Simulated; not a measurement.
Reactions of `CO[Si](Cl)(Cl)Cl`.

Gas-phase electronic energies from the program, PBE0-D4/def2-TZVP geometries. CBS: MP2 limit from def2 TZ/QZ plus the TZ coupled-cluster correction, frozen cores. This one scheme is used for every species, atoms too. Functionals use def2-TZVPP. B3LYP here is the variant with VWN-RPA as its local correlation; programs differ in this. No spin–orbit coupling; open shells (•) take unrestricted orbitals. Spin–orbit coupling would lower the free atoms: a little for C, Cl, O, Si. def2 core potentials past Kr. For I, Se outer-core shells are correlated without core-valence functions, so the limit isn't a true one: a few kJ/mol of doubt a bond, and 10 to 20 or more in all where bonds break to atoms. Scalar relativity is left out up to krypton. Each species was taken in one conformer, which may not be the lowest.

```csv
reaction,B3LYP-D4 (eV),HF/CBS(def2) (eV),r2SCAN-D4 (eV),B2PLYP (eV),CCSD(T)/CBS(def2) (eV)
`CO[Si](Cl)(Cl)Cl` + `N[SiH2]C=O` → `CN[SiH2]C=O` + `O[Si](Cl)(Cl)Cl`,-0.08,-0.06,-0.09,-0.09,-0.11
`CO[Si](Cl)(Cl)Cl` → `C[O]`• + `Cl[Si](Cl)Cl`•,4.95,3.96,4.89,5.07,5.40
`CO[Si](Cl)(Cl)Cl` + `CNBS` → `CO[Si](S)(Cl)Cl` + `CNBCl`,0.12,0.16,0.14,0.13,0.13
`CO[Si](Cl)(Cl)Cl` + H₂S → `CO[Si](S)(Cl)Cl` + HCl,0.39,0.51,0.39,0.42,0.39
`CO[Si](Cl)(Cl)Cl` → `[CH2]` (triplet) + `O[Si](Cl)(Cl)Cl`,3.99,2.57,3.77,3.92,3.99
`CO[Si](Cl)(Cl)Cl` → `Cl[SiH](Cl)Cl` + `C=O`,2.20,2.04,2.33,2.13,2.27
`CO[Si](Cl)(Cl)Cl` + HI → `Cl[Si](Cl)(Cl)I` + CH₃OH,0.45,0.63,0.44,0.47,0.39
`CO[Si](Cl)(Cl)Cl` → C• + 3 Cl• + 3 H• + O• + Si•,34.19,25.37,34.81,33.94,34.66
`CO[Si](Cl)(Cl)Cl` + `C1=NCO1` → `CO[SiH](Cl)Cl` + `ClC1=NCO1`,1.44,1.54,1.42,1.43,1.51
`CO[Si](Cl)(Cl)Cl` + H₂Se → `CO[Si](Cl)(Cl)[SeH]` + HCl,0.39,0.53,0.40,0.42,0.36
```

Largest T1 diagnostic: 0.019, for `C[O]`•.

Wall times of runs on species here (2 to 12 atoms): PBE0-D4/def2-TZVPP single point (22 runs), 0.2 to 6 s each on 2 to 4 threads, plus one NVIDIA H100 GPU for 2 of the runs; PBE0-D4/def2-TZVP vibrational analysis (19 runs), 1.5 s to 3.6 min each on 2 to 4 threads. They ran on various AMD EPYC and Arm Neoverse processors (where recorded). Some hosts and some GPUs were shared with other jobs. The program was a development build.
